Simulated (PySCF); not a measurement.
Compound: C8H11ClO.
SMILES with atom numbers: `[CH2:1]=[CH:2][C@@H:3]1[CH2:4][C@:5]1([CH2:6][CH3:7])[C:8](=[O:9])[Cl:10]` (hydrogens: H11, H12 on C1; H13 on C2; H14 on C3; H15, H16 on C4; H17, H18 on C6; H19, H20, H21 on C7)

Cartesian coordinates in Å at the GFN2-xTB level; atoms count from 1:
```
atom  x, y, z in Å
C1     2.515   -1.558    0.719
C2     1.943   -0.366    0.663
C3     0.926   -0.014   -0.336
C4     0.744    1.386   -0.812
C5    -0.356    0.768    0.033
C6    -1.631    0.307   -0.647
C7    -2.079   -1.081   -0.193
C8    -0.413    1.312    1.394
O9     0.474    1.801    2.019
Cl10  -2.019    1.245    2.151
H11    3.264   -1.791    1.456
H12    2.263   -2.344    0.026
H13    2.212    0.408    1.366
H14    0.742   -0.798   -1.062
H15    1.341    2.153   -0.341
H16    0.529    1.562   -1.855
H17   -1.457    0.285   -1.725
H18   -2.428    1.027   -0.455
H19   -1.301   -1.818   -0.379
H20   -2.972   -1.378   -0.737
H21   -2.307   -1.088    0.869
```

Computed at PBE0/pcSseg-1 (PySCF, non-relativistic), with Q(17O) = −0.0256 b, Q(35Cl) = −0.0817 b: O9, 17O (I = 5/2): χzz = 9.215 MHz, η = 0.316; Cl10, 35Cl (I = 3/2): χzz = -62.45 MHz, η = 0.315.

Question: Find the zero-field quadrupole resonance frequencies of 17O at O9.

Answer: From the eigenvalues of H = χ/[4I(2I − 1)] × [3Iz² − I(I + 1) + η(Ix² − Iy²)], steps between neighbouring levels, labelled as for η = 0: ±1/2↔±3/2 1.525 MHz, ±3/2↔±5/2 2.712 MHz (carbonyl oxygen).

Question: Find the zero-field quadrupole resonance frequencies of 35Cl at Cl10.

Answer: From ν = (|χ|/2)√(1 + η²/3): ν = 31.74 MHz (chlorine bonded to C). For 37Cl the ratio of quadrupole moments, 0.7881, gives 25.01 MHz.

In a crystal, neighbours and librations shift these lines. Geometry: GFN2-xTB, one conformer, isolated molecule. GFN2-xTB bond lengths can be off by several hundredths of an ångström, more for odd bonds, and the gradients follow them. The small basis limits the accuracy of the gradients.

The PBE0/pcSseg-1 NMR shielding run behind this (21 atoms in its input) took 2.5 min (wall time) on one thread (processor not recorded).
